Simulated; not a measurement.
Task: Neutral protactinium, configuration [Rn] 5f2 6d1 7s2 (the NIST ground configuration). Method: scalar-relativistic Kohn-Sham, PBE, spin-polarised, spherical densities, finite nucleus; open shells are filled with parallel spins first (spin-orbit coupling, left out, can overturn this in heavy ions); Fermi nuclear charge, rms radius 5.6995 fm; computed with a radial shooting solver on a logarithmic mesh with Libxc functionals. Some entries of the table are withheld. Estimate them.

orbital,occ.,eigenvalue (eV),r(max) (bohr)
1s down,1,-112888.4,0.008291
1s up,1,-112888.4,0.008291
2s up,1,-21021.47,0.04913
2s down,1,-21021.46,0.04913
2p up,3,-17541.43,0.04184
2p down,3,-17541.42,0.04184
3s up,1,-5287.258,0.1390
3s down,1,-5287.107,0.1390
3p up,3,-4317.815,0.1414
3p down,3,-4317.657,0.1414
3d up,5,-3459.450,0.1156
3d down,5,-3459.324,0.1156
4s up,1,-1336.941,0.3097
4s down,1,-1336.833,0.3097
4p up,3,-1019.908,0.3304
4p down,3,-1019.818,0.3304
4d up,5,-694.9983,0.3337
4d down,5,-694.9004,0.3337
4f up,7,-348.8587,0.2908
4f down,7,-348.7059,0.2908
5s up,1,-294.3360,0.6466
5s down,1,-293.7972,0.6463
5p up,3,-197.1599,0.7182
5p down,3,-196.4304,0.7177
5d up,5,-93.4534,0.8156
5d down,5,-92.4942,0.8145
6s up,1,-46.0720,1.384
6s down,1,-44.8040,1.384
6p up,3,-22.8678,(1)
6p down,3,-21.6654,(2)
7s up,1,(3),3.526
7s down,1,(4),3.612
5f up,2,-2.8060,1.113
6d up,1,-2.6886,2.450
6d down,0,-1.8828,2.502
5f down,0,-1.6231,1.110

Result: 
(1) 6p up r(max) (bohr): 1.653
(2) 6p down r(max) (bohr): 1.653
(3) 7s up eigenvalue (eV): -4.3795
(4) 7s down eigenvalue (eV): -3.8023

The calculation behind this took 0.36 s (wall time) on one thread (processor not recorded).
